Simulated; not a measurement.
An input meant for (LiCl)3 ring (Li3Cl3) (charge 0, triplet).

```yaml
crystal:
  periodic: [false, false, false]
  atoms:
    - {symbol: Li, position_ang: [1.382215, 0.477525, -1.218137]}
    - {symbol: Cl, position_ang: [-0.415993, 1.606860, -1.696595]}
    - {symbol: Li, position_ang: [-1.715645, 0.810879, -0.142556]}
    - {symbol: Cl, position_ang: [-1.723607, -0.595323, 1.518771]}
    - {symbol: Li, position_ang: [0.333662, -1.288711, 1.360944]}
    - {symbol: Cl, position_ang: [2.139359, -1.011230, 0.177573]}
basis:
  gaussian: {orbitals: def2-SVPD}
magnetization: {spin_polarized: true, initial_magnetization: 2}
hamiltonian: {xc: {name: HF}}
correlation: {active_space: {window: {electrons: 40, orbitals: 30}}}
scf: {omitted_lower_state_checks: [starts]}
```

```sh
$ dft run in.yaml --threads 4 --pin off --events-out ev --progress --plain --max-ram 3916MiB
```

Problem. Predict how the program answers.

Solution. The program refused the input.
```
Error: invalid value for `correlation.active_space`: it starts from restricted Hartree–Fock orbitals; set hamiltonian.xc: hf without magnetization.spin_polarized
```

Run time: the run behind this (6 atoms in its input) lasted 0.05 s of wall time on 4 threads of Intel Xeon at 2.5 GHz. The host was shared, so the time is rough. The program was a development build.
